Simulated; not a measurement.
**Which method gave which barrier?**

Saddle point of CH6ClNSi, closed shell (CH₆ClNSi ([CH3][NH][SiH2][Cl]) → CH₄ClNSi ([CH3][N][SiH][Cl]) + H₂; bonds formed: H2–H5; bonds broken: Si1–H2, N3–H5), PBE0-D4/def2-TZVP structure:

```xyz
10
angstrom
Si 0.9291 -0.6699 -0.5303
H -0.0156 -1.0527 -1.9659
N -0.3365 0.0960 0.0568
C -0.8759 0.8588 1.1338
H -0.5355 -0.6237 -1.3737
H 1.3811 -2.0520 -0.2353
Cl 2.5767 0.2034 -1.3837
H -0.8338 0.3322 2.0956
H -0.3606 1.8187 1.2602
H -1.9291 1.0892 0.9427
```

Basis: def2-TZVPP, with def2-QZVPP for the basis limit; cores frozen in the correlated methods. Extrapolation: Hartree–Fock as exp(−7.88 √X), correlation as X^−2.97. Four methods, as single points on the PBE0-D4 structures, gave these electronic barriers from the start structure: 75.31, 77.59, 87.35, 97.47 kcal/mol.

The methods were, in alphabetical order, BHLYP-D4, BLYP-D4, HF, r2SCAN-D4. Which gave which? (A judgement: the text doesn't fix the answer.)

The calculation gives: BLYP-D4 75.31; r2SCAN-D4 77.59; BHLYP-D4 87.35; HF 97.47 kcal/mol. For comparison, CCSD(T) at an estimated basis limit (MP2 extrapolated from triple and quadruple zeta, plus CCSD(T) − MP2 in triple zeta) gives 82.16 kcal/mol.

The T1 diagnostic stays at or below 0.016.

Labels in which every atom is bracketed show which atoms are joined, not bond orders.

For scale, one of the runs: CCSD(T)/def2-TZVPP, 230 basis functions, launched by `dft run in.yaml --threads 4 --pin off --events-out ev --progress --plain --max-ram 9574MiB`. The run took 23 s on 4 CPU threads of an Intel Xeon 6975P-C (shared host), with 4.2 GiB of host memory at its peak.
